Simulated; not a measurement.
Lr V, configuration [Rn] 5f13. All-electron calculation, Dirac Kohn-Sham, PBE, spin-unpolarised, spherical densities, finite nucleus; open shells fill j = l - 1/2 first; Fermi nuclear charge, rms radius 5.95 fm (estimated from 0.836 A^(1/3) + 0.57 fm). Program: a radial shooting solver on a logarithmic mesh with Libxc functionals.

Spin-orbit splittings of the eigenvalues, e(l+1/2) - e(l-1/2), with zeta = 2 splitting/(2l+1) and mean radii in bohr:

shell,occ.,splitting (eV),zeta (eV),<r> j=l-1/2,<r> j=l+1/2
2p,6,6830,4553,0.03733,0.04918
3p,6,1619,1080,0.1149,0.1361
3d,10,303.5,121.4,0.1165,0.1225
4p,6,445.4,296.9,0.2620,0.3018
4d,10,77.61,31.05,0.2947,0.3058
4f,14,21.94,6.268,0.2872,0.2925
5p,6,118.4,78.94,0.5498,0.6324
5d,10,17.38,6.954,0.6854,0.7129
5f,13,2.795,0.7986,0.9409,0.9675
6p,6,19.98,13.32,1.271,1.510

Time and hardware: the calculation behind this took 0.19 s of wall time on one thread (processor not recorded).
